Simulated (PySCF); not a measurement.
These compounds are isomers of formula C$_{6}$H$_{11}$FO$_{2}$Si.

A. SMILES C[C@]1([SiH2]F)C[C@H](OC=O)C1
B. `C=C[C@@]1(C)O[SiH2]OC[C@H]1F`
C. SMILES CC(=O)/C=C(\CCF)[SiH2]O
D. `C=C(O[SiH2][C@H](C)F)C(C)=O`

Spectrum 1. $^{13}$C{$^{1}$H} NMR (computed): δ 204.3 (C), 175.6 (C), 139.4 (CH), 92.1 (CH2), 38.8 (CH2), 36.0 (CH3).

Spectrum 2. $^{13}$C{$^{1}$H} NMR (computed): δ 148.6 (CH), 122.5 (CH2), 95.3 (CH), 81.4 (C), 66.0 (CH2), 30.3 (CH3).

Spectrum 3. $^{13}$C{$^{1}$H} NMR (computed): δ 203.4 (C), 160.0 (C), 110.6 (CH2), 87.9 (CH), 25.6 (CH3), 20.4 (CH3).

Spectrum 4. $^{13}$C{$^{1}$H} NMR (computed): δ 163.4 (CH), 60.1 (CH), 41.0 (CH2), 24.2 (CH3), 18.4 (C).

Non-relativistic Hamiltonian, one conformer, in vacuum, averaged over atoms made equivalent by symmetry, fast rotation or ring inversion. Geometry from GFN2-xTB; GIAO PBE0/pcSseg-1 shieldings; PySCF 2.14.0 with density-fitted response routines.

References, each an isolated molecule treated in the same way: TMS for $^{13}$C. Splittings of carbon signals by F and P are missing where no couplings were computed. Shifts are as computed. Against solution values, carbons near 30 ppm lie about +3 ppm off and those near 130 ppm about +5 ppm. Of 1211 compounds with measured shifts, 218 miss one by over three times the rms of a fit or turn the order of signals round; such compounds aren't used in these exercises.

Problem. Match each spectrum to its structure.

Solution. 1–C, 2–B, 3–D, 4–A.

- Spectrum 1 (C): 6 $^{13}$C signals; δC 204.3 is a ketone carbonyl carbon; δC 175.6 is a β carbon of a C=C–C=O unit.
- Spectrum 2 (B): 6 $^{13}$C signals; δC 148.6 is an alkene CH; δC 122.5 is a terminal =CH2 carbon.
- Spectrum 3 (D): 6 $^{13}$C signals; δC 203.4 is a ketone carbonyl carbon; δC 160.0 is an alkene carbon bearing oxygen.
- Spectrum 4 (A): 5 $^{13}$C signals; δC 163.4 is an ester carbonyl carbon; δC 60.1 is an sp3 CH bonded to O.

Time and hardware: 4 timed runs behind this (PBE0/pcSseg-1 NMR shielding; inputs of 21 atoms) took 49 s to 1.7 min of wall time each, on one thread of Arm Neoverse N1 or Arm Neoverse V1. The hosts were shared with other jobs.
